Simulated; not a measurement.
`C[C](C)([AlH2])S` + `C#CC#CC` → `C#CC#[C][AlH2]` + `CC(C)(C)S`  (formal exchange of groups at the Al–C bond)

Calculated with an electronic-structure code (gas phase, PBE0-D4/def2-TZVP geometries, no zero-point term in ΔE). CBS: MP2 limit from def2 TZ/QZ plus the TZ coupled-cluster correction, frozen cores. Functionals use def2-TZVPP. B3LYP here is the variant with VWN-RPA as its local correlation; programs differ in this. One conformer a species, not always the lowest.

`C[C](C)([AlH2])S`:

Z-matrix (Å, degrees):
```
C
C 1 1.527
H 1 1.096 2 111.2
H 1 1.093 2 112.3 3 121.7
H 1 1.098 2 110.4 3 -118.8
C 2 1.527 1 110.0 3 60.4
Al 2 1.986 1 109.2 3 -59.6
S 2 1.810 1 111.2 3 -175.9
H 6 1.098 2 110.4 1 58.5
H 6 1.093 2 112.3 1 178.0
H 6 1.096 2 111.2 1 -60.4
H 7 1.589 2 115.9 1 61.5
H 7 1.584 2 122.5 1 -118.3
H 8 1.351 2 98.1 1 -61.9
```

`C#CC#CC`:

```xyz
9

C    -2.604    1.023    1.493
C    -1.613    0.634    0.926
C    -0.494    0.195    0.284
C     0.498   -0.195   -0.284
C     1.683   -0.662   -0.965
H    -3.478    1.367    1.993
H     2.586   -0.334   -0.444
H     1.723   -0.274   -1.987
H     1.698   -1.754   -1.016
```

`C#CC#[C][AlH2]`:

Cartesian coordinates in Å:
```
C -2.422 1.038 1.698
C -1.490 0.639 1.045
C -0.439 0.189 0.308
C 0.504 -0.215 -0.353
Al 1.975 -0.847 -1.386
H -3.244 1.389 2.276
H 3.259 0.065 -1.504
H 1.855 -2.257 -2.085
```

`CC(C)(C)S`:

```xyz
15

C    -0.217    0.331   -1.380
C    -0.185   -0.068    0.087
C     0.371   -1.479    0.241
C     0.646    0.918    0.895
S    -1.893   -0.152    0.756
H    -0.820   -0.367   -1.963
H    -0.636    1.332   -1.508
H     0.799    0.337   -1.789
H    -0.224   -2.202   -0.321
H     0.387   -1.786    1.289
H     1.396   -1.511   -0.139
H     1.676    0.934    0.523
H     0.662    0.644    1.951
H     0.244    1.931    0.813
H    -2.208    1.137    0.544
```

| level | ΔE (kJ/mol) | difference from CCSD(T)/CBS |
| --- | --- | --- |
| PBE-D4 | -55.8 | 19.7 |
| r2SCAN-D4 | -69.0 | 6.5 |
| PBE0-D4 | -59.4 | 16.1 |
| B3LYP-D4 | -65.4 | 10.1 |
| ωB97X-V | -67.7 | 7.8 |
| ωB97M-V | -67.8 | 7.7 |
| B2PLYP | -72.0 | 3.5 |
| PBE | -55.9 | 19.6 |
| r2SCAN | -68.9 | 6.6 |
| PBE0 | -59.6 | 15.9 |
| B3LYP | -65.8 | 9.7 |
| HF/def2-TZVPP | -80.1 | -4.6 |
| MP2/def2-TZVPP | -78.2 | -2.7 |
| SCS-MP2/def2-TZVPP | -80.2 | -4.7 |
| CCSD/def2-TZVPP | -77.7 | -2.2 |
| CCSD(T)/def2-TZVPP | -78.3 | -2.8 |
| HF/def2-QZVPP | -79.7 | -4.2 |
| MP2/def2-QZVPP | -76.5 | -1.0 |
| SCS-MP2/def2-QZVPP | -78.5 | -3.0 |
| HF/CBS(def2) | -79.7 | -4.2 |
| MP2/CBS(def2) | -75.5 | 0.0 |
| CCSD/CBS(def2) | -75.0 | 0.5 |
| CCSD(T)/CBS | -75.5 | 0 |

Largest T1 diagnostic among the species: 0.014.

From PBE to PBE0 (25 % exact exchange), in def2-TZVPP and without D4, ΔE moves by −3.7 kJ/mol.

CCSD(T)/CBS has its own doubt, a few kJ/mol and more with outer-core shells, so smaller differences from it don't rank the levels.

Wall times of runs on species here (8 to 15 atoms): PBE-D4/def2-TZVPP single point (4 runs), 2.8 to 4.3 s each; r2SCAN-D4/def2-TZVPP single point (4 runs), 3.3 to 9.5 s each; B97M-V/def2-TZVPP single point (3 runs), 7 to 18 s each; wB97M-V/def2-TZVPP single point (4 runs), 8.5 to 22 s each; MP2/def2-QZVPP single point (4 runs), 17 to 52 s each; PBE0-D4/def2-TZVP vibrational analysis (3 runs), 1.9 to 5.1 min each. They ran on 2 to 4 threads of various Arm Neoverse and Intel Xeon processors. The hosts were shared with other jobs. The program was a development build.
